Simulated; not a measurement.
Kinetic energies: the exact non-interacting value of the Kohn-Sham orbitals and orbital-free approximations, in hartree. Species: Re [Xe] 4f14 5d5 6s2; Mg+ [Ne] 3s1; Tc+ [Kr] 4d5 5s1; Re+ [Xe] 4f14 5d5 6s1. Method: non-relativistic Kohn-Sham, LDA (Slater exchange, Perdew-Wang correlation), spin-polarised, spherical densities, point nucleus; computed with a radial shooting solver on a logarithmic mesh with Libxc functionals. Every spin shell is full or empty, so the densities are truly spherical. Functionals are evaluated on that one density, not self-consistently.

functional         Re      Mg+      Tc+      Re+
exact         15774.7  198.278  4199.26  15774.5
Thomas-Fermi    15025   182.52   3966.9    15025
TF + vW         20733   313.82   5800.3    20733
TF + vW/9       15660   197.11   4170.6    15660
TF + vW/5       16167   208.78   4333.6    16167
APBEK           15776   198.63   4205.0    15776
LKT             18340   265.82   5052.8    18341
PG1             17775   253.46   4871.6    17775
Ernzerhof       15694   198.68   4183.5    15694

Time and hardware: 4 timed runs behind this took 0.12 to 0.33 s of wall time each, on one thread (processor not recorded).
